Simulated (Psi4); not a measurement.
triflic acid (CHF₃O₃S), singlet, geometry from GFN2-xTB.

Input for Psi4:
```
memory 2 GB

molecule {
0 1
O     1.41469782   -0.49779905   -1.06169565
S     0.80886675    0.30104012    0.16311669
O     1.27034678   -0.28302073    1.37173556
O     0.90598970    1.68891681   -0.07270317
C    -0.97345522   -0.20872619   -0.06496558
F    -1.73274043    0.25154402    0.91428660
F    -1.43423367    0.23041401   -1.22337302
F    -1.01685156   -1.53813106   -0.06070275
H     1.82502020   -1.32350365   -0.79066498
}

set {
  basis sto-3g
}

energy('b97m-v')
print_variables()
```

### Question
What does this run give for the dipole moment, total energy, nuclear repulsion energy?

### Answer

```
Item                             Value
------------------------  ------------
dipole moment                   2.08 D
total energy              -949.3084 Eh
nuclear repulsion energy   570.1662 Eh
```
